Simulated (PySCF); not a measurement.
Ligands exchanged one at a time, C OCH3-SiH3. All species are isolated molecules in the gas phase. One relaxed conformer stands for each flexible species; it need not be the lowest. Strings in code marks are SMILES.

All values below come from PBE-D3(BJ)/def2-TZVP // PBE0-D4/def2-SVP (PySCF). All candidates: neutral, multiplicity 1. Excitations are Tamm–Dancoff values on a coarser integration grid. The basis has no diffuse functions, so Rydberg states are missing or too high.

```
Item                    Value
-------------------  --------
HOMO                 -5.89 eV
S1 excitation (TDA)   6.12 eV
T1 excitation (TDA)   5.70 eV
```

Q: Identify which member has these values.
A. `COC([SiH3])(OC)OC`
B. `COC([SiH3])([SiH3])OC` (C–O–C–Si torsion -170°, Si–C–O–C torsion -51°)
C. `COC([SiH3])([SiH3])[SiH3]` (C–O–C–Si torsion 64°)
D. `COC(OC)(OC)OC`

A: A, `COC([SiH3])(OC)OC`. The others give `COC(OC)(OC)OC`: -6.32 eV, 6.98 eV, 6.90 eV; `COC([SiH3])([SiH3])[SiH3]` (C–O–C–Si torsion 64°): -5.84 eV, 5.09 eV, 4.81 eV; `COC([SiH3])([SiH3])OC` (C–O–C–Si torsion -170°, Si–C–O–C torsion -51°): -6.00 eV, 5.75 eV, 5.33 eV
